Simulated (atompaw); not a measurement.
## manganese: PAW (atompaw) pseudisation with PBE, scalar-relativistic reference atom.

Mn (Z = 25), PAW, made with atompaw 4.2.0.5 (PBE, scalar-relativistic). Core [Ar], reference 3d5.5 4s1.5 4p0. Waves: 4s (bound): rc 2.90 bohr; 4s channel at 0.05 Ry: rc 2.90 bohr; 4p (bound, empty): rc 2.90 bohr; 4p channel at 3.2 Ry: rc 2.90 bohr; 3d (bound): rc 1.90 bohr; 3d channel at 3.75 Ry: rc 1.90 bohr. Local part: troulliermartins scheme with l = 3 at -0.5 Ry, radius 2.75 bohr. Core correction: smooth core density matched at 2.20 bohr. Augmentation charge: sinc compensation charge, radius 2.80 bohr; PAW radius 2.90 bohr; waves and projectors: custom rrkj gramschmidtortho.

What the tests gave:

```json
{
  "Cutoffs needed": "30 Ry and 45 Ry (the cutoffs (Ry, on a coarse ladder) from which the occupation-weighted sum of valence levels, in a spherical-Bessel basis at the reference potential, stays within 10 and 1 mRy of its value at 400 Ry)",
  "Ghost test": "no extra level below or beside the all-electron valence levels (s, p, d, f tested) (spherical-Bessel basis up to 400 Ry, 20 bohr box)",
  "Lowest eigenvalue of the overlap operator": "0.38 (s channel)",
  "Overlap eigenvalues printed by atompaw (projector basis)": "0.0982, 0.22, 0.259, 1.25, 11.2, 43.5",
  "Share of each valence orbital outside the PAW sphere": "4s 53 %, 4p 83 %, 3d 5 %"
}
```

Generation and tests took about 6.8 s on one core of a shared server CPU.
